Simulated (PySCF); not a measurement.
Planning an excited-state job on `N[SiH2]C#CCF`.

Method: TDDFT CAM-B3LYP/def2-SVPD, vertical, gas phase, core orbitals frozen in the response (PySCF 2.14.0, density-fitted response routines). Geometry: PBE0-D3(BJ)/def2-SVP. Work: 10 singlets by full TDDFT, 4 Tamm–Dancoff triplets, polarisability, ΔSCF ions, density fitting. The input is one job of a driver script: a line of settings, then coordinates in Å.

Command:
```bash
OMP_NUM_THREADS=1 python probes_run.py task.json out
```

Input:
```
{"job": {"kind": "uv", "xc": "CAM-B3LYP", "basis": "def2-SVPD", "ip": true}, "charge": 0, "multiplicity": 1}
N      2.735994     0.135941     0.361172
Si     1.549252    -0.910293    -0.329510
C     -0.192144    -0.315287    -0.158335
C     -1.327158     0.107358    -0.016471
C     -2.690686     0.595588     0.144422
F     -2.737094     1.771665     0.846487
H      2.774578     0.229975     1.370639
H      2.905627     1.033592    -0.080323
H      1.632872    -2.232256     0.353357
H      1.832041    -1.040028    -1.786917
H     -3.148305     0.755665    -0.848043
H     -3.295008    -0.159380     0.677900
```

Hardware: one thread of an Arm Neoverse V1, no GPU, shared host. PySCF's memory limit was set to 1760 MB.

Q: How large is the basis?

A: 175 functions for 54 electrons, with 659 fitting functions; the fitted three-index integrals, 659 × 175 × 176/2 numbers of 8 bytes, come to 77 MiB.

Question: Which is nearest to the wall time?
A. 19 s
B. 2.5 min
C. 2.5 s

Answer: B. The run took 2.5 min. The SCF took 14 cycles.

Q: Estimate the peak memory.

A: About 0.89 GiB. Peak memory is the resident size of the whole Python process, interpreter and libraries included.

The SCF part of the output:
```
coarse grid: 10752 points
cycle   1  E = -561.4294264137  dE =  5.636e-01  |g| = 6.200e-01  |ddm| = 7.180e+00
cycle   2  E = -561.4091746568  dE =  2.025e-02  |g| = 7.389e-01  |ddm| = 2.345e+00
cycle   3  E = -561.5100148697  dE = -1.008e-01  |g| = 9.634e-02  |ddm| = 8.365e-01
cycle   4  E = -561.5116007815  dE = -1.586e-03  |g| = 5.303e-02  |ddm| = 2.177e-01
cycle   5  E = -561.5122436533  dE = -6.429e-04  |g| = 1.471e-02  |ddm| = 1.060e-01
cycle   6  E = -561.5122915303  dE = -4.788e-05  |g| = 3.287e-03  |ddm| = 2.978e-02
cycle   7  E = -561.5122941963  dE = -2.666e-06  |g| = 6.560e-04  |ddm| = 1.017e-02
final grid: 100384 points
cycle   8  E = -561.5917919557  dE = -1.856e-05  |g| = 4.635e-03  |ddm| = 8.976e-02
cycle   9  E = -561.5917903605  dE =  1.595e-06  |g| = 5.678e-03  |ddm| = 1.135e-02
cycle  10  E = -561.5917959905  dE = -5.630e-06  |g| = 2.505e-04  |ddm| = 5.345e-03
cycle  11  E = -561.5917960018  dE = -1.121e-08  |g| = 1.459e-04  |ddm| = 6.975e-04
cycle  12  E = -561.5917960057  dE = -3.897e-09  |g| = 6.689e-05  |ddm| = 2.951e-04
cycle  13  E = -561.5917960067  dE = -1.078e-09  |g| = 1.393e-05  |ddm| = 1.051e-04
cycle  14  E = -561.5917960068  dE = -4.627e-11  |g| = 5.650e-06  |ddm| = 3.490e-05
converged SCF energy = -561.5917960068
```

On the final grid dE counts from the start density on that grid.

Other jobs ran on the host; a repeat could differ by tens of per cent or more.
